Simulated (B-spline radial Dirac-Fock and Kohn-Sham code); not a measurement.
Electron momentum distribution of Th⁵⁷⁺: Compton profiles

System: the Th⁵⁷⁺ ion in the configuration [Ar] 3d10 4s2 4p3.

Input file task.json (cfg lists n, l and occupation; rrms is the nuclear radius in fm):

```json
{"items": [{
  "Z": 90,
  "q": 57,
  "cfg": [[1, 0, 2], [2, 0, 2], [2, 1, 6], [3, 0, 2], [3, 1, 6], [3, 2, 10], [4, 0, 2], [4, 1, 3]],
  "A": 232,
  "rrms": 5.7848,
  "do": ["scatter"],
  "s": [0.0, 0.04, 0.05, 0.06, 0.08, 0.1, 0.13, 0.17, 0.21, 0.27, 0.34, 0.44, 0.56, 0.72, 0.91, 1.16, 1.48, 1.89, 2.41, 3.08, 3.93, 5.01, 6.39],
  "pz": [0, 0.1, 0.2, 0.3, 0.4, 0.5, 0.6, 0.8, 1.0, 1.2, 1.4, 1.6, 1.8, 2.0, 2.5, 3.0, 4.0, 5.0, 7.0, 10.0, 15.0, 20.0, 30.0, 40.0, 60.0, 100.0],
  "hv_scatter": [1000, 5000, 8047.8, 10000, 17479.3, 20000, 50000, 100000]
}]}
```

Command: `python xray_run.py task.json out`

The computed values come from a radial finite-basis atomic code: the impulse approximation on Dirac-Fock densities. pz is in atomic units of momentum; subshell profiles are per electron, for a selection of subshells; open shells are spread over both j values by their weights.

```tsv
pz	J total	J 3s1/2	J 3p1/2	J 4p1/2	J 4p3/2
0	1.139	0.0585	0.0343	0.0633	0.0673
0.5	1.136	0.0582	0.0343	0.0633	0.0673
0.6	1.134	0.0581	0.0343	0.0633	0.0673
0.8	1.131	0.0578	0.0343	0.0633	0.0672
1	1.126	0.0575	0.0343	0.0633	0.0672
1.2	1.120	0.0571	0.0343	0.0632	0.0671
1.4	1.113	0.0566	0.0343	0.0631	0.0670
1.6	1.105	0.0560	0.0343	0.0630	0.0668
1.8	1.096	0.0554	0.0343	0.0628	0.0665
2	1.086	0.0547	0.0343	0.0625	0.0662
2.5	1.059	0.0526	0.0342	0.0615	0.0648
3	1.027	0.0503	0.0341	0.0599	0.0626
4	0.9546	0.0448	0.0338	0.0544	0.0555
5	0.8784	0.0386	0.0332	0.0461	0.0453
7	0.7407	0.0262	0.0307	0.0265	0.0235
10	0.5920	0.0124	0.0242	0.00884	0.00828
15	0.3966	0.00501	0.0114	0.00610	0.00650
20	0.2495	0.00469	0.00396	0.00331	0.00253
30	0.1086	0.00224	0.00132	0.000452	0.000540
40	0.05409	0.000530	0.00121	0.000382	0.000459
60	0.01826	0.000150	0.000489	0.000174	0.000130
100	0.004315	8.39e-05	6.17e-05	2.20e-05	8.93e-06
```

J(0) = 1.139. The 4s1/2 subshell gives the largest part, 17 %.

Mean momentum ⟨p⟩ by subshell (a.u.): 1s1/2 107, 2s1/2 38.1, 2p1/2 49.4, 2p3/2 40.4, 3s1/2 19.4, 3p1/2 23.0, 3p3/2 20.4, 3d3/2 24.3, 3d5/2 23.5, 4s1/2 12.0, 4p1/2 13.5, 4p3/2 12.6.
